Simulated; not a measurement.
Calculated with an electronic-structure code (gas phase, PBE0-D4/def2-TZVP geometries, no zero-point term in ΔE). CBS: MP2 limit from def2 TZ/QZ plus the TZ coupled-cluster correction, frozen cores. This one scheme is used for every species. Functionals use def2-TZVPP. B3LYP here is the variant with VWN-RPA as its local correlation; programs differ in this. HSE06 is defined as in plane-wave codes. One conformer a species, not always the lowest.

`C[SiH2]C=N` + NH₃ → `N=C[SiH2]N` + CH₄  (ligand exchange at the Si–C bond)

```json
{"level": "PBE-D4", "ΔE (kJ/mol)": "-47.7", "difference from CCSD(T)/CBS": "5.9"}
{"level": "revPBE-D4", "ΔE (kJ/mol)": "-48.0", "difference from CCSD(T)/CBS": "5.6"}
{"level": "BLYP-D4", "ΔE (kJ/mol)": "-55.4", "difference from CCSD(T)/CBS": "-1.8"}
{"level": "CAM-B3LYP-D4", "ΔE (kJ/mol)": "-59.3", "difference from CCSD(T)/CBS": "-5.7"}
{"level": "ωB97X-V", "ΔE (kJ/mol)": "-54.8", "difference from CCSD(T)/CBS": "-1.2"}
{"level": "ωB97M-V", "ΔE (kJ/mol)": "-54.7", "difference from CCSD(T)/CBS": "-1.1"}
{"level": "B2PLYP", "ΔE (kJ/mol)": "-57.5", "difference from CCSD(T)/CBS": "-3.9"}
{"level": "PBE-QIDH", "ΔE (kJ/mol)": "-53.8", "difference from CCSD(T)/CBS": "-0.2"}
{"level": "PBE", "ΔE (kJ/mol)": "-47.8", "difference from CCSD(T)/CBS": "5.8"}
{"level": "r2SCAN", "ΔE (kJ/mol)": "-54.5", "difference from CCSD(T)/CBS": "-0.9"}
{"level": "PBE0", "ΔE (kJ/mol)": "-50.5", "difference from CCSD(T)/CBS": "3.1"}
{"level": "B3LYP", "ΔE (kJ/mol)": "-57.3", "difference from CCSD(T)/CBS": "-3.7"}
{"level": "HSE06", "ΔE (kJ/mol)": "-50.4", "difference from CCSD(T)/CBS": "3.2"}
{"level": "BHLYP", "ΔE (kJ/mol)": "-61.3", "difference from CCSD(T)/CBS": "-7.7"}
{"level": "LC-ωPBE", "ΔE (kJ/mol)": "-53.4", "difference from CCSD(T)/CBS": "0.2"}
{"level": "MP2/def2-TZVPP", "ΔE (kJ/mol)": "-55.7", "difference from CCSD(T)/CBS": "-2.1"}
{"level": "CCSD(T)/CBS", "ΔE (kJ/mol)": "-53.6", "difference from CCSD(T)/CBS": "0"}
```

Largest T1 diagnostic among the species: 0.012.

In def2-TZVPP, CCSD(T) changes the Hartree–Fock value by +12.3 kJ/mol (the triples alone add +1.6 kJ/mol) and MP2 changes it by +10.3 kJ/mol. Leaving LDA and LC-ωPBE aside and taking each functional with its dispersion term where it has one, the values, not all of them listed here, spread over 13.1 kJ/mol, from BHLYP-D4 to PBE-D4. From BLYP to BHLYP (50 % exact exchange), in def2-TZVPP and without D4, ΔE moves by −5.9 kJ/mol.

CCSD(T)/CBS has its own doubt, a few kJ/mol and more with outer-core shells, so smaller differences from it don't rank the levels.

Wall times of runs on species here (4 to 11 atoms): BLYP-D4/def2-TZVPP single point (4 runs), 0.25 to 2.7 s each; PBE-D4/def2-TZVPP single point (4 runs), 0.3 to 3.3 s each; CAM-B3LYP-D4/def2-TZVPP single point (4 runs), 0.35 to 4.5 s each; wB97X-V/def2-TZVPP single point (4 runs), 0.75 to 11 s each; wB97M-V/def2-TZVPP single point (4 runs), 0.9 to 16 s each; PBE0-D4/def2-TZVP vibrational analysis (4 runs), 1.7 s to 3 min each. They ran on 2 threads of various AMD EPYC and Arm Neoverse processors (where recorded). Some hosts were shared, so the times are rough. The program was a development build.
